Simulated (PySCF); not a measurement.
## ¹⁵N chemical shifts

Fast rotation and ring inversion assumed for equivalent nuclei, non-relativistic, gas phase, a single conformation. Shielding tensors at PBE0/pcSseg-1 (GIAO); geometry: GFN2-xTB; PySCF.

Shieldings were converted by a linear fit to measured shifts: ¹⁵N (scatter 6.3 ppm rms vs CH3NO2, solution or neat liquid). A few per cent of atoms miss by over 2 rms, more outside the fitted compound classes.

Task: Give the ¹⁵N shifts of `Cc1cc(F)c(Cl)nn1`, `N#Cc1nnncc1C=O`.

Result: 
| compound | environment | δ (ppm) |
| --- | --- | --- |
| [CH3:1][c:2]1[cH:3][c:4]([F:5])[c:6]([Cl:7])[n:8][n:9]1 | N8: pyridine-type ring nitrogen | 31.0 |
| [CH3:1][c:2]1[cH:3][c:4]([F:5])[c:6]([Cl:7])[n:8][n:9]1 | N9: pyridine-type ring nitrogen | 17.9 |
| [N:1]#[C:2][c:3]1[n:4][n:5][n:6][cH:7][c:8]1[CH:9]=[O:10] | N5: pyridine-type ring nitrogen | 132.4 |
| [N:1]#[C:2][c:3]1[n:4][n:5][n:6][cH:7][c:8]1[CH:9]=[O:10] | N6: pyridine-type ring nitrogen | 24.4 |
| [N:1]#[C:2][c:3]1[n:4][n:5][n:6][cH:7][c:8]1[CH:9]=[O:10] | N4: pyridine-type ring nitrogen | 20.1 |
| [N:1]#[C:2][c:3]1[n:4][n:5][n:6][cH:7][c:8]1[CH:9]=[O:10] | N1: nitrile nitrogen | -74.3 |

Task: Match the shifts -40.1, -340.2, -396.4 ppm to `CC(C)(C[SiH2][SiH3])N[SiH3]`, `CO[C@H]1CC=NC1`, `CC[SiH2][Si@@H](CC)[SiH2]N`.

Result: -40.1: CO[C@H]1CC=NC1 (imine nitrogen); -340.2: CC(C)(C[SiH2][SiH3])N[SiH3] (nitrogen bonded to C, Si, H); -396.4: CC[SiH2][Si@@H](CC)[SiH2]N (nitrogen bonded to Si, 2 H).

Run times: 5 timed runs behind this (PBE0/pcSseg-1 NMR shielding; inputs of 12 to 25 atoms) took 24 s to 1.8 min of wall time each (median 75 s), on one thread of Arm Neoverse N1 or Intel Xeon at 2.7 GHz (where recorded). Some hosts were shared, so the times are rough.
